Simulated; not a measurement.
Saddle point of CH₆BClO, closed shell (CH₅BO ([BH2][O][CH3]) + HCl → BH₂Cl ([BH2][Cl]) + CH₄O ([CH3][OH]) (still joined by a long B–O bond); bonds formed: B1–Cl7, O2–H6; bonds broken: H6–Cl7; bonds weakened to dative contacts: B1–O2), PBE0-D4/def2-TZVP structure:

```
10
angstrom
B -0.8456 0.6839 -0.5926
O -0.2874 0.1260 0.6358
C 0.3835 -1.1313 0.5364
H -0.7340 0.0289 -1.5833
H -1.7036 1.4891 -0.4252
H 0.5608 1.0838 0.4551
Cl 0.9805 2.0659 -0.5833
H 0.8150 -1.3557 1.5108
H -0.3388 -1.9021 0.2682
H 1.1697 -1.0884 -0.2217
```

Energies are electronic, without zero-point energy. Barriers and step energies count from the start structure reached by relaxing down the imaginary mode; all methods use the PBE0-D4 structures, on which another method's saddle can fall below an end. Basis: def2-TZVPP, with def2-QZVPP for the basis limit; cores frozen in the correlated methods. B3LYP uses VWN-RPA correlation. Extrapolation: Hartree–Fock as exp(−7.88 √X), correlation as X^−2.97.

| method | barrier (eV) | step energy (eV) |
| --- | --- | --- |
| SPW92 | 0.428 | -0.217 |
| PBE-D4 | 0.694 | -0.010 |
| BLYP-D4 | 0.884 | 0.184 |
| r2SCAN-D4 | 0.736 | -0.040 |
| B97M-V | 0.949 | 0.020 |
| PBE0-D4 | 0.783 | -0.066 |
| B3LYP-D4 | 0.942 | 0.123 |
| r2SCAN0-D4 | 0.804 | -0.080 |
| BHLYP-D4 | ? | 0.078 |
| CAM-B3LYP-D4 | ? | 0.089 |
| wB97X-V | 0.913 | -0.017 |
| wB97M-V | 0.884 | -0.027 |
| B2PLYP | 0.964 | 0.103 |
| PBE-QIDH | ? | -0.089 |
| RPA on PBE | 0.943 | 0.062 |
| HF | 1.427 | 0.250 |
| MP2 | 0.854 | -0.041 |
| CCSD | 1.029 | 0.038 |
| CCSD(T) | 0.937 | 0.010 |

Fill in the withheld barriers. (Judge from chemistry; the value comes from the calculation.)

By the calculation: BHLYP-D4 1.055; CAM-B3LYP-D4 0.969; PBE-QIDH 0.842 eV. Each is the energy of the saddle less that of the start structure, by the same method.

For comparison, the barrier by CCSD(T) at an estimated basis limit (MP2 extrapolated from triple and quadruple zeta, plus CCSD(T) − MP2 in triple zeta) is 0.920 eV.

T1 diagnostic: at most 0.013.

Hydrogen chloride, the by-product of chloride precursors, can attack films and sites by steps of this kind.

Labels in which every atom is bracketed show which atoms are joined, not bond orders.

For scale, one of the runs: CCSD(T)/def2-TZVPP, 219 basis functions, launched by `dft run in.yaml --threads 4 --pin off --events-out ev --progress --plain --max-ram 9574MiB`. Hardware: 4 CPU threads of an Intel Xeon, shared host. Wall time 88 s; peak host memory 3.4 GiB.
